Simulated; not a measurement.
Reactions of Br₃ClSi (`Cl[Si](Br)(Br)Br`).

Program: an electronic-structure code. Geometries: PBE0-D4/def2-TZVP. ΔE: electronic, gas phase. CBS: MP2 limit from def2 TZ/QZ plus the TZ coupled-cluster correction, frozen cores. This one scheme is used for every species, atoms too. DFT in def2-TZVPP. Open shells (•) are unrestricted, without spin–orbit coupling. Spin–orbit coupling would lower the free atoms: a little for Cl, Si; clearly for Br. def2 core potentials past Kr. For Br, Hf, Mg outer-core shells are correlated without core-valence functions, so the limit isn't a true one: a few kJ/mol of doubt a bond, and 10 to 20 or more in all where bonds break to atoms. Scalar relativity is left out up to krypton. One conformer a species, not always the lowest.

| reaction | CCSD(T)/CBS(def2) (kJ/mol) |
| --- | --- |
| `Cl[Si](Br)(Br)Br` + H–F → `F[Si](Cl)(Br)Br` + HBr | -48 |
| `Cl[Si](Br)(Br)Br` + H₂O → `O[Si](Cl)(Br)Br` + HBr | ? |
| `Cl[Si](Br)(Br)Br` → Br₂ + `Cl[Si]Br` | 414 |
| `Cl[Si](Br)(Br)Br` + H₂ → `Br[SiH](Br)Br` + HCl | 68 |
| `Cl[Si](Br)(Br)Br` + `BB(C)C` → `Br[SiH](Br)Br` + `BB(C)CCl` | ? |
| `Cl[Si](Br)(Br)Br` + HBr → `Br[Si](Br)(Br)Br` + HCl | 3 |
| `Cl[Si](Br)(Br)Br` → `Br[Si]Br` + `ClBr` | 452 |
| `Cl[Si](Br)(Br)Br` + `[Cl][Mg][Br]` → `Br[Si](Br)(Br)Br` + `[Cl][Mg][Cl]` | ? |
| `Cl[Si](Br)(Br)Br` + `[F][Hf]([F])([F])[F]` → `F[Si](Cl)(Br)Br` + `[F][Hf]([F])([F])[Br]` | -36 |
| `Cl[Si](Br)(Br)Br` → 3 Br• + Cl• + Si• | 1458 |

Question: Fill in the missing values. (Best estimate.)

Answer: The calculation gave: `Cl[Si](Br)(Br)Br` + H₂O → `O[Si](Cl)(Br)Br` + HBr: -16.0 kJ/mol; `Cl[Si](Br)(Br)Br` + `BB(C)C` → `Br[SiH](Br)Br` + `BB(C)CCl`: +150.2 kJ/mol; `Cl[Si](Br)(Br)Br` + `[Cl][Mg][Br]` → `Br[Si](Br)(Br)Br` + `[Cl][Mg][Cl]`: +12.1 kJ/mol.

Largest T1 diagnostic: 0.016, for `[F][Hf]([F])([F])[F]`.

Wall-clock times of runs on species here (2 to 12 atoms): PBE0-D4/def2-TZVPP single point (20 runs), 0.05 to 11 s each on 2 to 4 threads; PBE0-D4/def2-TZVP vibrational analysis (20 runs), 0.15 s to 3.1 min each on 2 to 4 threads, plus one NVIDIA H100 GPU for 2 of the runs. They ran on various AMD EPYC, Arm Neoverse and Intel Xeon processors (where recorded). Some hosts and some GPUs were shared, and the program was a development build.
